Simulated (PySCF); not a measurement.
**Electron correlation in Eu⁶⁰⁺ (europium, charge +60)**

[He] 2s1, 2S determinant. Computed with PySCF 2.14 in an uncontracted even-tempered set (15 s from 37 bohr⁻², ratio 2.5; 7 p from 56 bohr⁻², ratio 2.7; 5 d from 170 bohr⁻², ratio 2.7; 4 f from 250 bohr⁻², ratio 2.7), with the non-relativistic Hamiltonian (point nucleus). Frozen: nothing; 3 electrons correlated; the 7 highest virtual orbitals of each spin left out.

```csv
level,correlation energy (mhartree)
CCSD,-51.68
(T),0.00
CCSD(T),-51.68
```

Diagnostics: T1 = 5.7e-06, D1 = 0.0000, largest double amplitude 0.001.

A non-relativistic calculation at this Z misses sizeable relativistic shifts.

Cost of the coupled-cluster step: about 16 core-seconds, for 3 correlated electrons.

Iterations:

```
CC2 = 0
CCSD nocc = (np.int64(2), np.int64(1)), nmo = (82, 82)
frozen orbitals [[82, 83, 84, 85, 86, 87, 88], [82, 83, 84, 85, 86, 87, 88]]
max_cycle = 100
direct = 0
conv_tol = 1e-08
conv_tol_normt = 1e-06
diis_space = 8
diis_start_cycle = 0
Init t2, MP2 energy = -0.0514410007444346
Init E_corr(UCCSD) = -0.0514410007444346
cycle = 1  E_corr(UCCSD) = -0.0516774673117226  dE = -0.000236466567  norm(t1,t2) = 2.71719e-05
cycle = 2  E_corr(UCCSD) = -0.0516795849809083  dE = -2.11766919e-06  norm(t1,t2) = 4.7308e-07
cycle = 3  E_corr(UCCSD) = -0.0516796081850655  dE = -2.32041572e-08  norm(t1,t2) = 1.01122e-08
cycle = 4  E_corr(UCCSD) = -0.0516796080764538  dE = 1.08611634e-10  norm(t1,t2) = 3.25441e-11
UCCSD converged
E(UCCSD) = -4401.068749084956  E_corr = -0.05167960807645383
UCCSD(T) correction = -2.48593619320991e-07
```

At this charge a non-relativistic calculation is a model, useful for the Z dependence of the correlation energy.
